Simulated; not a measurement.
Reactions of CH9BSi2, SMILES `CB([SiH3])[SiH3]`.

Gas-phase electronic energies from the program, PBE0-D4/def2-TZVP geometries. CCSD(T)/CBS is the MP2 limit (def2-TZVPP, def2-QZVPP) plus CCSD(T) − MP2 in def2-TZVPP, frozen cores. This one scheme is used for every species. For Ge outer-core shells are correlated without core-valence functions, which leaves a few kJ/mol of doubt a bond. Scalar relativity is left out up to krypton. One conformer a species, not always the lowest.

Q: Order these by ΔE at CCSD(T)/CBS, lowest first. (An estimate is asked.)
A. `CB([SiH3])[SiH3]` + `FC[SiH](F)[AlH2]` → `[AlH2][B]([SiH3])[SiH3]` + `C[SiH](F)CF`
B. `CB([SiH3])[SiH3]` + `OC(F)F` → `COC(F)F` + `[SiH3]B[SiH3]`
C. `CB([SiH3])[SiH3]` + `[NH2][Ge][OH]` → `[NH2][Ge][O][SiH3]` + `CB[SiH3]`
D. `CB([SiH3])[SiH3]` + H₂O → `CB(O)[SiH3]` + SiH₄
E. `CB([SiH3])[SiH3]` + `B[SiH2]N` → `B[SiH2]N[SiH3]` + `CB[SiH3]`
F. `CB([SiH3])[SiH3]` + `[NH2][Al]([F])[Cl]` → `C[NH][Al]([F])[Cl]` + `[SiH3]B[SiH3]`

A: D (-36.5 kcal/mol), C (-28.2 kcal/mol), E (-15.9 kcal/mol), A (-4.8 kcal/mol), F (+22.4 kcal/mol), B (+24.4 kcal/mol).

Largest T1 diagnostic: 0.015, for `[AlH2][B]([SiH3])[SiH3]`.

Wall-clock times of runs on species here: PBE0-D4/def2-TZVP vibrational analysis (15 runs), 0.8 s to 3.1 min each. They ran on 2 to 4 threads of various AMD EPYC, Arm Neoverse and Intel Xeon processors (where recorded), plus one NVIDIA H100 GPU for 2 of the runs. Some shared hosts and GPUs; development build.
